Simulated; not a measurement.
Charge is removed step by step from the 3s down level of Mt, starting from [Ne] 3s(up 1, down 1) 3p6 3d10 4s2 4p6 4d10 4f14 5s2 5p6 5d10 5f14 6s2 6p6 6d7 7s2. Level of theory: scalar-relativistic Kohn-Sham, BLYP, spin-polarised, spherical densities, finite nucleus; open shells are filled with parallel spins first (spin-orbit coupling, left out, can overturn this in heavy ions); Fermi nuclear charge, rms radius 6.02 fm (estimated from 0.836 A^(1/3) + 0.57 fm) (a radial shooting solver on a logarithmic mesh with Libxc functionals). At the starting occupation the eigenvalue is -9527.6 eV. Estimate the energy to remove one whole electron from this level, the eigenvalue at the end, and how far E(n) bends from a straight line.

Answer. Delta-SCF 9561.7 eV; final eigenvalue -9643.6 eV; the deviation from the straight line is -14.570 eV at 0.5 electron removed, the largest on the grid computed. Slater's transition state (half an electron removed) gives 9585.3 eV. Integrating minus the eigenvalue over the occupation (Janak's theorem) gives 9585.4 eV. In this scalar-relativistic scheme the density is built from large components alone, so the theorem holds only approximately. The mean slope of the eigenvalue, de/dn, is 116 eV per electron.

Time and hardware: 5 timed runs behind this took 0.27 to 0.3 s of wall time each (median 0.28 s), on one thread (processor not recorded).
